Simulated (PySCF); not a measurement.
Al(H)(OH)2(AsH3) (AlAsH₆O₂), SMILES [AsH3].[AlH]([OH])[OH] (of its parts, which are bonded in the computed structure), neutral, multiplicity 1.

The structure is a stationary point at B3LYP-D3(BJ)/def2-SVP. The structure was generated by enumeration; whether it is a known compound was not checked. Other conformers were not sampled.

Two levels are set side by side: PBE/def2-TZVP (PySCF) and HF/def2-TZVP (PySCF). Same geometry, gas phase. Differences are taken from unrounded values.

```json
[
 {"quantity": "orbital gap (eV)", "HF": "13.73"},
 {"quantity": "highest occupied level (eV)", "HF": "-10.82"},
 {"quantity": "lowest empty level (eV)", "HF": "2.92"},
 {"quantity": "dipole moment (D)", "HF": "2.96"},
 {"quantity": "mean polarisability (bohr³)", "HF": "59.1"}
]
```

### Question
What does PBE give, and how far is it from HF? (An estimate is asked for; the answer gives what the named calculation found.)

### Answer

```tsv
quantity	PBE	PBE minus HF
orbital gap (eV)	5.50	-8.24
highest occupied level (eV)	-6.44	4.38
lowest empty level (eV)	-0.94	-3.86
dipole moment (D)	2.65	-0.31
mean polarisability (bohr³)	69.3	10.1
```

Without exact exchange PBE keeps part of each electron's self-repulsion, which lifts occupied levels and narrows the gap. PBE's more diffuse valence density responds more strongly to a field. Differences between two approximate levels are no errors against the true value.

Rough cost on one machine, each run with all the roots and properties that it gave: HF against PBE about 1/3.
